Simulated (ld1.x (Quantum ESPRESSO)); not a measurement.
Cutoff test, thorium, TM

Th, norm-conserving Troullier–Martins (Kleinman–Bylander form), made with ld1.x (Quantum ESPRESSO) 7.5 (PBEsol, fully relativistic). Core [Xe] 4f14 5d10 6s2, reference 5f0 6p6 6d2 7s2 7p0. Waves: 6p (bound): rc 2.20 bohr; 6d (bound): rc 3.35 bohr; 5f (bound, empty): rc 1.90 bohr; 7s (bound): rc 3.80 bohr. Local part: the s channel. Core correction: none.

Open shells are filled in proportion to 2j + 1 (rel_dist='average').

The pseudo-atom Hamiltonian at the reference potential is diagonalised in spherical Bessel functions j_l(qr) that vanish at 20 bohr, with q² up to the cutoff. All-electron valence levels (Ry): 6p1/2 -2.1454, 7p1/2 -0.1255, 6p3/2 -1.5671, 7p3/2 -0.0801, 6d3/2 -0.2512, 6d5/2 -0.2129, 5f5/2 -0.2998, 5f7/2 -0.2519, 7s -0.3272.

Task: How do the lowest levels (Ry) of each channel move with the cutoff, and are there ghosts?

Result:

| cutoff (Ry) | p1/2 #1 | p1/2 #2 | p1/2 #3 | p3/2 #1 | p3/2 #2 | p3/2 #3 | d3/2 #1 | d5/2 #1 | d5/2 #2 | f5/2 #1 | f7/2 #1 | f7/2 #2 | s #1 | Σ f·Δε (mRy) |
| --- | --- | --- | --- | --- | --- | --- | --- | --- | --- | --- | --- | --- | --- | --- |
| 8 | -2.0963 | -0.0816 | 0.0534 | -1.4936 | -0.0568 | 0.0621 | -0.2455 | -0.2093 | 0.0520 | 0.0972 | 0.0972 | 0.2049 | -0.3236 | 398.2 |
| 10 | -2.0998 | -0.0817 | 0.0534 | -1.5027 | -0.0575 | 0.0618 | -0.2493 | -0.2111 | 0.0520 | 0.0972 | 0.0972 | 0.2048 | -0.3237 | 349.6 |
| 12 | -2.1034 | -0.0819 | 0.0533 | -1.5226 | -0.0583 | 0.0614 | -0.2498 | -0.2112 | 0.0520 | 0.0972 | 0.0971 | 0.2048 | -0.3238 | 261.9 |
| 18 | -2.1340 | -0.0823 | 0.0532 | -1.5609 | -0.0592 | 0.0611 | -0.2498 | -0.2113 | 0.0520 | 0.0971 | 0.0971 | 0.2043 | -0.3239 | 47.3 |
| 21 | -2.1410 | -0.0824 | 0.0531 | -1.5642 | -0.0592 | 0.0611 | -0.2498 | -0.2113 | 0.0520 | 0.0971 | 0.0971 | 0.2040 | -0.3239 | 20.2 |
| 25 | -2.1440 | -0.0824 | 0.0531 | -1.5646 | -0.0592 | 0.0611 | -0.2498 | -0.2113 | 0.0520 | 0.0970 | 0.0970 | 0.2029 | -0.3239 | 12.6 |
| 30 | -2.1441 | -0.0824 | 0.0531 | -1.5652 | -0.0592 | 0.0611 | -0.2498 | -0.2113 | 0.0520 | 0.0968 | 0.0967 | 0.1988 | -0.3239 | 9.9 |
| 35 | -2.1446 | -0.0824 | 0.0531 | -1.5663 | -0.0592 | 0.0611 | -0.2498 | -0.2113 | 0.0520 | 0.0943 | 0.0940 | 0.1399 | -0.3239 | 4.5 |
| 45 | -2.1454 | -0.0825 | 0.0531 | -1.5670 | -0.0593 | 0.0611 | -0.2498 | -0.2113 | 0.0520 | -0.1555 | -0.1275 | 0.0980 | -0.3239 | 0.5 |
| 50 | -2.1454 | -0.0825 | 0.0531 | -1.5670 | -0.0593 | 0.0611 | -0.2498 | -0.2113 | 0.0520 | -0.2195 | -0.1834 | 0.0979 | -0.3239 | 0.4 |
| 55 | -2.1454 | -0.0825 | 0.0531 | -1.5670 | -0.0593 | 0.0611 | -0.2498 | -0.2113 | 0.0520 | -0.2584 | -0.2170 | 0.0978 | -0.3239 | 0.4 |
| 400 | -2.1454 | -0.0825 | 0.0531 | -1.5670 | -0.0593 | 0.0611 | -0.2498 | -0.2113 | 0.0520 | -0.2997 | -0.2517 | 0.0977 | -0.3239 | 0.0 |

Result: no extra level below or beside the all-electron valence levels (p1/2, p3/2, d3/2, d5/2, f5/2, f7/2, s tested); 10 mRy is reached at 30 Ry and 1 mRy at 45 Ry.

The cutoffs count occupied waves only; the empty 5f level needs 70 Ry at the loose tolerance. 1 of 7 tests not solved or not reliable.

The calculation behind this took 6.6 s of wall time on one thread (processor not recorded).
